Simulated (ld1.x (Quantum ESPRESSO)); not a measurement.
**tellurium: PAW pseudisation with PBE, scalar-relativistic reference atom.**

Te, PAW, made with ld1.x (Quantum ESPRESSO) 7.5 (PBE, scalar-relativistic). Core [Kr] 4d10, reference 5s2 5p4. Waves: 5s (bound): rcut 1.35, rcutus 1.45 bohr; 5s channel at 3.55 Ry: rcut 1.35, rcutus 1.45 bohr; 5p (bound): rcut 1.90, rcutus 2.25 bohr; 5p channel at 1.45 Ry: rcut 1.90, rcutus 2.25 bohr. Local part: all-electron potential smoothed inside 1.15 bohr (lloc = -1). Core correction: Bessel-smoothed model core inside 0.90 bohr. Augmentation charge: GAUSS, radius 1.30 bohr.

All-electron outer shells of the reference configuration (PBE, scalar-relativistic, ld1.x):

| shell | level (eV) | outermost node (bohr) | outermost maximum (bohr) |
| --- | --- | --- | --- |
| 4p | -114.41 | 0.38 | 0.74 |
| 4d | -41.65 | 0.36 | 0.81 |
| 5s | -15.11 | 0.91 | 1.80 |
| 5p | -5.95 | 1.00 | 2.17 |

Problem. Does this generation succeed?

Solution. No. ld1.x (Quantum ESPRESSO) 7.5 stopped with "new_paw_hamiltonian: negative rho": the spherical valence density built from the smooth waves and the augmentation charge turned negative at some radius.

Timing: the calculation behind this lasted 0.13 s of wall time on one thread (processor not recorded).
